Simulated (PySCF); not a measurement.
## Computed structure and properties of [Sm(H2CO)2]2+

System: [Sm(H2CO)2]2+ (singlet in the valence; each metal's 4f electrons, 6 of them, lie in its core potential, out of spins and levels); start: template (D2h). Method: PySCF 2.14.0, RKS TPSS, Sm lcecp-0-SVP with ECP52, O def2-SVP, C def2-SVP, H def2-SVP; non-relativistic Hamiltonian with scalar-relativistic core potentials where named; density fitting; no spin-orbit coupling.

Input of the relaxation:

```python
mol = gto.M(atom='''
Sm    -0.00000     0.00000    -0.00000
O     -0.00000     0.00000     2.65750
C     -0.00000     0.00000     3.87750
H      0.94000     0.00000     4.45750
H     -0.94000     0.00000     4.45750
O      0.00000    -0.00000    -2.65750
C      0.00000    -0.00000    -3.87750
H      0.94000    -0.00000    -4.45750
H     -0.94000    -0.00000    -4.45750''',
    basis={'Sm': 'lcecp-0-SVP', 'O': 'def2-SVP', 'C': 'def2-SVP', 'H': 'def2-SVP'},
    ecp={'Sm': 'lcecp-0-SVP'},
    charge=2, spin=0)
mf = dft.RKS(mol, xc='TPSS')
mf.grids.atom_grid = (50, 194)  # f atoms: unpruned, at least (60, 302)
mf = mf.density_fit()  # fitting sets: Sm AutoAux, O def2-universal-JKFIT, C def2-universal-JKFIT, H def2-universal-JKFIT
mf.conv_tol = 1e-08; mf.max_cycle = 55
mf.kernel(dm0)  # dm0: converged density of the start geometry
# quasi-Newton relaxation in Cartesian coordinates to a largest gradient under 0.00045 Eh/bohr, steps kept in the point group
```

Run from Python with OMP_NUM_THREADS=2; the lines above give its settings. Where DIIS fails, smearing, a level shift and second-order steps follow.
It took 32 s on 2 threads of Arm Neoverse V1 (shared host), from the converged density of the start.

Course of the relaxation:

```
step  energy above end (eV)  largest force component within the symmetry (eV/Å)
   0                 0.2621                                               1.945
   1                 0.1655                                               0.737
   2                 0.0691                                               0.648
   3                 0.0019                                               0.320
   4                 0.0000                                               0.017
   5                 0.0000                                               0.002
```

Relaxed geometry (D2h):

```xyz
9

Sm    0.0000    0.0000    0.0000
O     0.0000    0.0000    2.4343
C     0.0000    0.0000    3.6720
H     0.9552    0.0000    4.2375
H    -0.9552    0.0000    4.2375
O     0.0000    0.0000   -2.4343
C     0.0000    0.0000   -3.6720
H     0.9552    0.0000   -4.2375
H    -0.9552    0.0000   -4.2375
```

```tsv
contact	Å
Sm1–O2 (H2CO)	2.434
Sm1–O6 (H2CO)	2.434
```

On the finer grid (75, 302):

* HOMO: not given (4f levels lie in the core)
* LUMO: not given (4f levels lie in the core)
* Dipole about the centre of mass: 0.00 D
* Set of Mulliken populations of Sm1 outside the core potential: s 2.07, p 6.07, d 0.32, f 0.02
* D3(BJ) dispersion energy (not in the energies): -0.169 eV

```
atom  Mulliken (e)  Löwdin (e)  spin (e)
 Sm1          1.53        1.36      0.00
  O2         -0.36       -0.15      0.00
  C3          0.29        0.34      0.00
  H4          0.15        0.06      0.00
  H5          0.15        0.06      0.00
  O6         -0.36       -0.15      0.00
  C7          0.29        0.34      0.00
  H8          0.15        0.06      0.00
  H9          0.15        0.06      0.00
```

The 4f levels lie in the core potential and are missing. Their spin isn't counted.

No frequency check is given here. The steps kept the symmetry D2h of the start, so a lower state may lie off it.

Taking off one H2CO (charge 0, singlet; the rest: singlet) in vacuum, both parts rigid, costs 2.12 eV; the small basis without counterpoise inflates it. Parting with an electron moved from the ligand to the metal can be far cheaper, even downhill.

Rigid scan of H2CO along the line from its metal, all other atoms held (where the atom bridges, its other bond changes as well):

distance to O2 (Å), energy (eV) and a bar:
```
     2.13      0.446 ##############################
     2.23      0.169 ###########
     2.33      0.036 ##
     2.43      0.000 
     2.53      0.027 ##
     2.63      0.092 ######
     2.83      0.279 ###################
```

One start shape was tried, so this needn't be the lowest isomer.

An lcecp potential fixes the number of 4f electrons, so in runs with it no electron can move into or out of that shell.
